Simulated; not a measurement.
Mn(dadMe)Br2 (C4H8Br2MnN2) was relaxed with PBE-D4 (def2-SVP) in these states: charge +1 quintet, neutral sextet. The geometries follow in no particular order.

A:

```tsv
atom	x (Å)	y (Å)	z (Å)
Mn1	-0.1086	-0.3997	1.3849
N2	-1.2393	-0.3588	-0.3505
C3	-2.6224	-0.7823	-0.4642
C4	-0.5970	0.1523	-1.3559
C5	0.7921	0.5642	-1.1280
N6	1.2610	0.4380	0.0757
C7	2.6273	0.7994	0.4042
H8	-2.6889	-1.8583	-0.2027
H9	-3.0276	-0.6016	-1.4796
H10	-3.2325	-0.2384	0.2874
H11	-1.0667	0.2786	-2.3506
H12	1.4046	0.9659	-1.9583
H13	3.1819	1.1665	-0.4820
H14	2.6106	1.5704	1.2016
H15	3.1444	-0.0845	0.8331
Br16	-1.1029	-2.2381	2.3095
Br17	0.6639	0.6264	3.2754
```

B:

```xyz
17

Mn    0.5297   -0.4106    1.3896
N    -1.2389   -0.4937    0.2064
C    -2.4249   -1.2564    0.5302
C    -1.0577   -0.0095   -0.9922
C     0.1954    0.6744   -1.2683
N     1.1635    0.5510   -0.4014
C     2.4091    1.2677   -0.5687
H    -2.1066   -2.2614    0.8796
H    -3.1222   -1.3579   -0.3291
H    -2.9530   -0.7761    1.3806
H    -1.8238   -0.1073   -1.7878
H     0.3050    1.2823   -2.1892
H     2.4289    1.8926   -1.4875
H     2.5649    1.9065    0.3263
H     3.2516    0.5450   -0.5947
Br    0.7399   -2.7076    1.9468
Br    1.1391    1.2610    2.9594
```

Q: Judge from the bond lengths which geometry belongs to which state (an estimate).

A: A is the charge +1 quintet (Mn1–Br16 2.285 Å, Mn1–Br17 2.285 Å, Mn1–N2 2.072 Å); B is the neutral sextet (Mn1–Br16 2.373 Å, Mn1–Br17 2.373 Å, Mn1–N2 2.129 Å).

Run times: of two timed runs behind this (PBE-D4/def2-SVP relaxation; inputs of 17 atoms), the shorter took 79 s of wall time and the longer 80 s, on 4 threads of Arm Neoverse V2. Launch command: `dft run in.yaml --threads 4 --pin off --events-out ev --progress --plain --max-ram 9574MiB`. The hosts were shared, so the times are rough. The program was a development build.
